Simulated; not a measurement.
Reactions of CHClF2, SMILES `FC(F)Cl`.

Isolated molecules relaxed with PBE0-D4/def2-TZVP; ΔE leaves out vibrations. CBS: MP2 limit from def2 TZ/QZ plus the TZ coupled-cluster correction, frozen cores. This one scheme is used for every species, atoms too. No spin–orbit coupling; open shells (•) take unrestricted orbitals. Spin–orbit coupling would lower the free atoms: a little for Cl. One conformer a species, not always the lowest. Close contacts that the SMILES don't draw, and that count in the energies: O···B 1.68 Å in `BCO`.

Question: Order these by ΔE at CCSD(T)/CBS, lowest first. (An estimate is asked.)
A. `FC(F)Cl` + Cl• → `F[C](F)Cl`• + HCl
B. `FC(F)Cl` + disilane → `FC(F)[SiH2][SiH3]` + HCl
C. `FC(F)Cl` + `BCO` → `BCOC(F)F` + HCl
D. `FC(F)Cl` + H• → `F[C](F)Cl`• + H₂
E. `FC(F)Cl` + trifluoromethane → `FC(Cl)C(F)(F)F` + H–F

Answer: C (-9.8 kcal/mol), B (-5.7 kcal/mol), E (-3.7 kcal/mol), D (-0.6 kcal/mol), A (+1.8 kcal/mol).

Largest T1 diagnostic: 0.015, for `F[C](F)Cl`•.

Wall-clock times of runs on species here: PBE0-D4/def2-TZVP vibrational analysis (10 runs), 0.15 s to 3 min each. They ran on 2 to 4 threads of Arm Neoverse V2 or Intel Xeon at 2.7 GHz (where recorded). Some shared hosts; development build.
